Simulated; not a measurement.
Consider the hydrogenolysis of the Si–F bond: `C[SiH2][SiH](C)F` + H₂ → `C[SiH2][SiH2]C` + H–F.

Calculated with an electronic-structure code (gas phase, PBE0-D4/def2-TZVP geometries, no zero-point term in ΔE). CCSD(T)/CBS is the MP2 limit (def2-TZVPP, def2-QZVPP) plus CCSD(T) − MP2 in def2-TZVPP, frozen cores. This one scheme is used for every species. Functionals use def2-TZVPP. B3LYP here is the variant with VWN-RPA as its local correlation; programs differ in this. Each species was taken in one conformer, which may not be the lowest.

```csv
level,ΔE (kJ/mol)
B3LYP-D4,114.5
B3LYP,113.4
```

Q: What does CCSD(T)/CBS give? (Best estimate.)

A: Computed: +109.3 kJ/mol. The listed levels differ from it by 5.2, 4.1 kJ/mol.

Largest T1 diagnostic among the species: 0.011.

CCSD(T)/CBS has its own doubt, a few kJ/mol and more with outer-core shells, so smaller differences from it don't rank the levels.

Wall-clock times of runs on species here: CCSD(T)/def2-TZVPP single point (4 runs), 0.1 s to 4.3 min each. They ran on 2 to 4 threads of AMD EPYC 9R45 or Intel Xeon Platinum 8488C (where recorded). Some shared hosts; development build.
